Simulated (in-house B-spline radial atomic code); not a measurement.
**Rf6+: [Xe] 4f14 5d10 5f13 6s2 (6p1/2)2 (6p3/2)3 (with a hole in an inner shell)**

All numbers are computed (Dirac-Hartree-Fock, average of the jj configuration; Fermi nucleus of rms radius 5.95324 fm) with a radial B-spline atomic code at the basis-set limit, not measured.

Effective charges: Z_r = [3n² - l(l+1)]/(2<r>) from the radius, Z_e = n√(-2ε) from the energy, and Slater's rules. Values are occupation-weighted means over j. An effective charge above Z reflects the relativistic contraction of the inner shells.

```json
{"shell": "1s", "electrons": "2", "ε (eV)": "-158150", "<r> (bohr)": "0.01124", "Z_r": "133.40", "Z_e": "107.81", "Slater": "103.70"}
{"shell": "2s", "electrons": "2", "ε (eV)": "-31304", "<r> (bohr)": "0.04624", "Z_r": "129.76", "Z_e": "95.93", "Slater": "99.85"}
{"shell": "2p", "electrons": "6", "ε (eV)": "-25513", "<r> (bohr)": "0.04466", "Z_r": "111.95", "Z_e": "86.61", "Slater": "99.85"}
{"shell": "3s", "electrons": "2", "ε (eV)": "-8356.2", "<r> (bohr)": "0.1213", "Z_r": "111.28", "Z_e": "74.35", "Slater": "92.75"}
{"shell": "3p", "electrons": "6", "ε (eV)": "-6747.8", "<r> (bohr)": "0.1273", "Z_r": "98.20", "Z_e": "66.81", "Slater": "92.75"}
{"shell": "3d", "electrons": "10", "ε (eV)": "-5278.8", "<r> (bohr)": "0.1188", "Z_r": "88.37", "Z_e": "59.09", "Slater": "82.85"}
{"shell": "4s", "electrons": "2", "ε (eV)": "-2384.9", "<r> (bohr)": "0.2612", "Z_r": "91.90", "Z_e": "52.96", "Slater": "76.25"}
{"shell": "4p", "electrons": "6", "ε (eV)": "-1847.2", "<r> (bohr)": "0.2837", "Z_r": "81.08", "Z_e": "46.61", "Slater": "76.25"}
{"shell": "4d", "electrons": "10", "ε (eV)": "-1298.3", "<r> (bohr)": "0.2962", "Z_r": "70.89", "Z_e": "39.07", "Slater": "64.85"}
{"shell": "4f", "electrons": "14", "ε (eV)": "-806.37", "<r> (bohr)": "0.2851", "Z_r": "63.14", "Z_e": "30.79", "Slater": "53.45"}
{"shell": "5s", "electrons": "2", "ε (eV)": "-642.21", "<r> (bohr)": "0.5295", "Z_r": "70.82", "Z_e": "34.35", "Slater": "46.35"}
{"shell": "5p", "electrons": "6", "ε (eV)": "-463.32", "<r> (bohr)": "0.5969", "Z_r": "61.15", "Z_e": "29.18", "Slater": "46.35"}
{"shell": "5d", "electrons": "10", "ε (eV)": "-270.5", "<r> (bohr)": "0.6905", "Z_r": "49.96", "Z_e": "22.29", "Slater": "32.85"}
{"shell": "6s", "electrons": "2", "ε (eV)": "-162.46", "<r> (bohr)": "1.127", "Z_r": "47.91", "Z_e": "20.73", "Slater": "15.55"}
{"shell": "6p", "electrons": "5", "ε (eV)": "-114.93", "<r> (bohr)": "1.336", "Z_r": "39.66", "Z_e": "17.44", "Slater": "15.55"}
{"shell": "5f", "electrons": "13", "ε (eV)": "-102.14", "<r> (bohr)": "0.8922", "Z_r": "35.31", "Z_e": "13.70", "Slater": "21.80"}
```

The least bound orbital is 5f7/2 at -100.7 eV, while the most diffuse is 6p3/2 (<r> = 1.419 bohr against 0.901 bohr): energy order and size order differ.

For the 1s electron the small component carries 17.1 % of the norm, the zero-frequency Breit interaction raises the level by 794 eV, self-energy by 590.1 eV, and vacuum polarisation lowers it by 179.7 eV.

Cost: the run behind this needed 1.5 s of wall time on one thread (processor not recorded).
